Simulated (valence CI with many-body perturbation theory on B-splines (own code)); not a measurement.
Energy levels of Ra73+

Method: valence CI with perturbative core correlation (CI+MBPT): five valence electrons over a frozen Dirac-Fock core [Ne], radial functions for each j: 9 s, 9 p, 8 d, 6 f, 3 g, 1 h, with the one-electron correlation potential Σ1 (screened to all orders), the two-electron term Σ2, the three-electron term Σ3, Breit, model QED; selected single and double excitations, second order for the rest, scaled by the run's own slope (own B-spline code, finite nucleus).

No measured spectrum was set against this ion. As an estimate, large intervals hold to a few tenths of a per cent, small ones and those within an open d or f shell to about a per cent. Among the levels kept, up to 1200 cm⁻¹ of a level comes from second order outside the variational space, and about a tenth of that is noise between levels of different J, which matters for small intervals.

Levels 1 to 32 of 32, with energies above the lowest level, (3s^2 3p1/2^2 3p3/2) J=3/2. "Leading %" is the weight of the configuration and term that name the level; weights of strongly mixed levels are sums over their largest components and can fall short, so below about 35 % the name and the second component can differ from the true leading terms, or belong to a minority configuration. In the jj column 3d3/2^4 stands for four electrons in 3d with j = 3/2. Lifetimes count E1, E2, E3, M1 and M2 decay at the calculated energies, and are blank where another channel may lead or the interval is too uncertain; long ones can be off by a factor of two.

```csv
No.,Configuration,Term,J,E (eV),Leading %,Lifetime,Second component,Leading jj
1,3s²3p³,²P°,3/2,0.0,49,,27 % 3s²3p³ ²D°,3s^2 3p1/2^2 3p3/2 (100 %)
2,3s²3p²3d,²D,3/2,287.5,43,50.2 ps,33 % 3s²3p²3d ⁴F,3s^2 3p1/2^2 3d3/2 (100 %)
3,3s²3p²3d,²D,5/2,486.2,35,1.56 ps,19 % 3s²3p²3d ⁴D,3s^2 3p1/2^2 3d5/2 (99 %)
4,3s²3p³,⁴S°,3/2,810.9,55,202 ps,44 % 3s²3p³ ²D°,3s^2 3p1/2 3p3/2^2 (100 %)
5,3s²3p³,²D°,5/2,824.8,99,329 ps,,3s^2 3p1/2 3p3/2^2 (99 %)
6,3s²3p³,²P°,1/2,844.3,99,345 ps,,3s^2 3p1/2 3p3/2^2 (99 %)
7,3s3p⁴,⁴P,5/2,1043.7,65,679 fs,29 % 3s3p⁴ ²D,3s 3p1/2^2 3p3/2^2 (94 %)
8,3s3p⁴,²P,3/2,1076.2,29,365 fs,19 % 3s3p⁴ ²D,3s 3p1/2^2 3p3/2^2 (56 %)
9,3s3p⁴,²S,1/2,1082.3,52,380 fs,20 % 3s3p⁴ ⁴P,3s 3p1/2^2 3p3/2^2 (80 %)
10,3s²3p²3d,⁴F,5/2,1094.0,47,62.1 ps,43 % 3s²3p²3d ²F,3s^2 3p1/2 3p3/2 3d3/2 (98 %)
11,3s²3p²3d,⁴D,1/2,1098.9,77,42.5 ps,14 % 3s²3p²3d ²P,3s^2 3p1/2 3p3/2 3d3/2 (97 %)
12,3s²3p²3d,⁴F,3/2,1100.3,28,688 fs,27 % 3s²3p²3d ⁴D,3s^2 3p1/2 3p3/2 3d3/2 (86 %)
13,3s²3p²3d,²G,7/2,1108.9,56,281 ps,25 % 3s²3p²3d ²F,3s^2 3p1/2 3p3/2 3d3/2 (99 %)
14,3s²3p²3d,²D,5/2,1147.8,37,74.3 fs,25 % 3s²3p²3d ²F,3s^2 3p1/2 3p3/2 3d3/2 (95 %)
15,3s²3p²3d,²P,1/2,1163.4,34,51.9 fs,28 % 3s²3p²3d ⁴P,3s^2 3p1/2 3p3/2 3d3/2 (84 %)
16,3s²3p²3d,²D,3/2,1166.7,25,34.9 fs,20 % 3s²3p²3d ⁴P,3s^2 3p1/2 3p3/2 3d3/2 (70 %)
17,3s²3p²3d,⁴D,7/2,1275.6,48,189 ps,37 % 3s²3p²3d ⁴F,3s^2 3p1/2 3p3/2 3d5/2 (100 %)
18,3s²3p²3d,²G,9/2,1291.1,64,6.96 ns,35 % 3s²3p²3d ⁴F,3s^2 3p1/2 3p3/2 3d5/2 (100 %)
19,3s²3p²3d,²P,3/2,1292.7,47,1.78 ps,23 % 3s²3p²3d ⁴P,3s^2 3p1/2 3p3/2 3d5/2 (99 %)
20,3s²3p²3d,²F,5/2,1296.9,40,2.18 ps,23 % 3s²3p²3d ²D,3s^2 3p1/2 3p3/2 3d5/2 (99 %)
21,3s²3p²3d,²D,5/2,1318.2,40,654 fs,39 % 3s²3p²3d ⁴P,3s^2 3p1/2 3p3/2 3d5/2 (97 %)
22,3s²3p²3d,²F,7/2,1322.0,67,860 fs,17 % 3s²3p²3d ⁴F,3s^2 3p1/2 3p3/2 3d5/2 (99 %)
23,3s3p³3d,⁴D°,5/2,1326.8,29,11.1 ps,17 % 3s3p³3d ⁶D°,3s 3p1/2^2 3p3/2 3d3/2 (97 %)
24,3s3p³3d,⁴D°,3/2,1329.2,28,3.04 ps,20 % 3s3p³3d ⁶D°,3s 3p1/2^2 3p3/2 3d3/2 (97 %)
25,3s3p³3d,⁴P°,1/2,1332.7,47,10.7 ps,25 % 3s3p³3d ⁶D°,3s 3p1/2^2 3p3/2 3d3/2 (98 %)
26,3s²3p²3d,²D,3/2,1333.0,60,1.18 ps,23 % 3s²3p²3d ²P,3s^2 3p1/2 3p3/2 3d5/2 (99 %)
27,3s²3p²3d,²P,1/2,1337.0,55,870 fs,38 % 3s²3p²3d ²S,3s^2 3p1/2 3p3/2 3d5/2 (98 %)
28,3s3p³3d,²F°,7/2,1340.9,26,9.97 ps,22 % 3s3p³3d ⁴F°,3s 3p1/2^2 3p3/2 3d3/2 (97 %)
29,3s3p³3d,²D°,3/2,1361.9,20,408 fs,12 % 3s3p³3d ⁴D°,3s 3p1/2^2 3p3/2 3d3/2 (82 %)
30,3s²3p3d²,⁴G°,5/2,1371.1,20,313 fs,17 % 3s3p³3d ²F°,3s 3p1/2^2 3p3/2 3d3/2 (60 %)
31,3s3p³3d,⁴D°,1/2,1379.5,39,185 fs,26 % 3s3p³3d ²P°,3s 3p1/2^2 3p3/2 3d3/2 (84 %)
32,3s²3p3d²,⁴G°,5/2,1403.8,31,81.7 fs,22 % 3s²3p3d² ²F°,3s^2 3p1/2 3d3/2^2 (60 %)
```

The ionisation energy to 3s²3p² ³P0 of the next ion comes out as 9198.3 eV (NIST: 9200 ± 90 eV (theoretical)). All 32 levels together are meant to be complete up to 1434.7 eV.

Time and hardware: the calculation behind this took 55 s of wall time on one thread of Intel Xeon Platinum 8259CL (Skylake/Cascade Lake). The host was shared with other jobs, which can slow a run.
